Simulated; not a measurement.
The numbers below are computed, except where a source is named.
Species: the thorium ion Th39+. Configuration: [Kr] 4d10 4f5. Code: a radial shooting solver on a logarithmic mesh with Libxc functionals. Model: scalar-relativistic Kohn-Sham, PBEsol, spin-polarised, spherical densities, finite nucleus; open shells are filled with parallel spins first (spin-orbit coupling, left out, can overturn this in heavy ions); Fermi nuclear charge, rms radius 5.7848 fm.

Unscreened Slater integrals over Kohn-Sham orbitals (cm^-1). They are taken over the spin-up orbitals.

integral,value
"F0(4f,4f)",621050
"F2(4f,4f)",331080
"F4(4f,4f)",216610
"F6(4f,4f)",158670
"F0(4f,4d)",593390
"F2(4f,4d)",296300
"F4(4f,4d)",192580
"G1(4f,4d)",306320
"G3(4f,4d)",210750
"G5(4f,4d)",154680
"F0(4f,4p)",596380
"F2(4f,4p)",301850
"G2(4f,4p)",241660
"G4(4f,4p)",176870
"F0(4f,4s)",615130
"G3(4f,4s)",220010
"F0(4d,4d)",578800
"F2(4d,4d)",295240
"F4(4d,4d)",200660
"F0(4d,4p)",580850
"F2(4d,4p)",297980
"G1(4d,4p)",372340
"G3(4d,4p)",237740
"F0(4d,4s)",596500
"G2(4d,4s)",297840
"F0(4p,4p)",584400
"F2(4p,4p)",304580
"F0(4p,4s)",599960
"G1(4p,4s)",402830
"F0(4s,4s)",617530

Derived for the open shells (J is the average intra-shell exchange parameter used in DFT+U). 4f: F4/F2 = 0.654, F6/F2 = 0.479, J = (286 F2 + 195 F4 + 250 F6)/6435 = 27440 cm^-1.

Time and hardware: the run behind this took 0.19 s (wall time) on one thread (processor not recorded).
